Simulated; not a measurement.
All-electron atom: Hs3+ in [Rn] 5f14 6d3.5 7s0.5 7p1 (fractional occupations, a model configuration). All-electron calculation, scalar-relativistic Kohn-Sham, r2SCAN, spin-polarised, spherical densities, finite nucleus; open shells are filled with parallel spins first (spin-orbit coupling, left out, can overturn this in heavy ions); meta-GGA in the generalised Kohn-Sham scheme; Fermi nuclear charge, rms radius 5.97 fm (estimated from 0.836 A^(1/3) + 0.57 fm). Program: a radial shooting solver on a logarithmic mesh with Libxc functionals.

Normalised radial functions P(r) = r R(r), r in bohr:

r,7p up
0.0004642,0.0006
0.0006342,0.0010
0.0008733,0.0017
0.001193,0.0027
0.00163,0.0043
0.002245,0.0070
0.003067,0.0111
0.004189,0.0173
0.005723,0.0266
0.007882,0.0400
0.01077,0.0568
0.01471,0.0752
0.02026,0.0891
0.02768,0.0857
0.03781,0.0506
0.05207,-0.0229
0.07113,-0.1013
0.09718,-0.1146
0.1328,-0.0079
0.1828,0.1447
0.2498,0.1269
0.3412,-0.1027
0.4699,-0.2356
0.642,0.0012
0.877,0.3324
1.208,0.2959
1.65,-0.1469
2.254,-0.5981
3.08,-0.6713
4.241,-0.3837
5.794,-0.1118
7.915,-0.0142

7p up: eigenvalue -23.952 eV, 5 radial nodes at r = 0.0477, 0.135, 0.302, 0.641, 1.51 bohr, <r> = 2.99 bohr, 90 % of the charge inside 4.22 bohr.

Run time: the calculation behind this took 0.3 s on one thread (processor not recorded).
